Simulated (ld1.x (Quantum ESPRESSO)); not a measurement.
silver: ultrasoft pseudisation with PBE, scalar-relativistic reference atom.

The input file (ld1.x (Quantum ESPRESSO) 7.5):

```
&input
   title='Ag', zed=47., rel=1, dft='PBE', iswitch=3,
   config='[Kr] 4d10 4f-2 5s0.75 5p0.25',
   nld=4, rlderiv=3.05, eminld=-3.0, emaxld=5.0, deld=0.02
 /
 &inputp
   pseudotype=3, tm=.true., lloc=-1, rcloc=2.20,
   nlcc=.true., new_core_ps=.true., rcore=0.90,
   which_augfun='PSQ', rmatch_augfun_nc=.true.,
   file_pseudopw='Ag.UPF', file_wfcaegen='ae.wfc', file_wfcncgen='nc.wfc', file_beta='beta', file_chi='chi', file_wfcusgen='us.wfc'
 /
8
5S  1  0   0.75   0.00  1.80  1.95  0.0
5S  1  0   0.00   0.10  1.80  1.95  0.0
5P  2  1   0.25   0.00  2.05  2.80  0.0
5P  2  1   0.00   0.85  2.05  2.80  0.0
4D  3  2  10.00   0.00  1.45  1.55  0.0
4D  3  2   0.00   0.95  1.45  1.55  0.0
4F  4  3  -2.00   0.45  1.80  2.05  0.0
4F  4  3  -2.00   2.95  1.80  2.05  0.0
 &test
   configts(1)='4d10 5s0.75 5p0.25'
 /
```

Command:

```bash
ld1.x < Ag.in > Ag.out
```

Output (shortened: banner, matrices, multipoles, cross overlaps and the repeated all-electron block are left out):

```
[... start of the log left out ...]

      Computing core charge for nlcc:

       r > 0.90 : true rho core
      Core charge pseudized with two Bessel functions
      Integrated core pseudo-charge :  11.24
      Wfc-us  5S rcutus= 1.964  Estimated cut-off energy=    31.00 Ry
      Wfc-us  5S rcutus= 1.964  Estimated cut-off energy=    10.99 Ry
      Wfc-us  5P rcutus= 2.787  Estimated cut-off energy=     9.27 Ry
      Wfc-us  5P rcutus= 2.787  Estimated cut-off energy=    10.76 Ry
      Wfc-us  4D rcutus= 1.568  Estimated cut-off energy=    46.98 Ry
      Wfc-us  4D rcutus= 1.568  Estimated cut-off energy=    56.97 Ry
      Wfc-us  4F rcutus= 2.064  Estimated cut-off energy=    33.08 Ry
      Wfc-us  4F rcutus= 2.064  Estimated cut-off energy=    36.83 Ry

     Q pseudized with Bessel functions
     Expected ecutrho=     250.2003 due to l1=  2   l2=  3

       Warning: n=1, l=0 expected 0 nodes, found 1
       Setting wfc to zero for this iteration
       (This warning will only be printed once per wavefunction)

       Zero norm: self consistency problem; state:  2 (l=  0, j=0.0)

     ------------------- End of pseudopotential generation -------------------

     Computing logarithmic derivative in   3.06063
       Zero norm: self consistency problem; state:  2 (l=  0, j=0.0)
       Zero norm: self consistency problem; state:  2 (l=  0, j=0.0)

 %%%%%%%%%%%%%%%%%%%%%%%%%%%%%%%%%%%%%%%%%%%%%%%%%%%%%%%%%%%%%%%%%%%%%%%%%%%%%%
     Error in routine run_pseudo (1):
     Errors in PS-KS equation
 %%%%%%%%%%%%%%%%%%%%%%%%%%%%%%%%%%%%%%%%%%%%%%%%%%%%%%%%%%%%%%%%%%%%%%%%%%%%%%

     stopping ...
```

The run stopped because the pseudo-atom solver did not find the valence states with the expected number of nodes, which is the usual sign of a ghost state.

The run took about 0.85 s on one core of a shared server CPU.
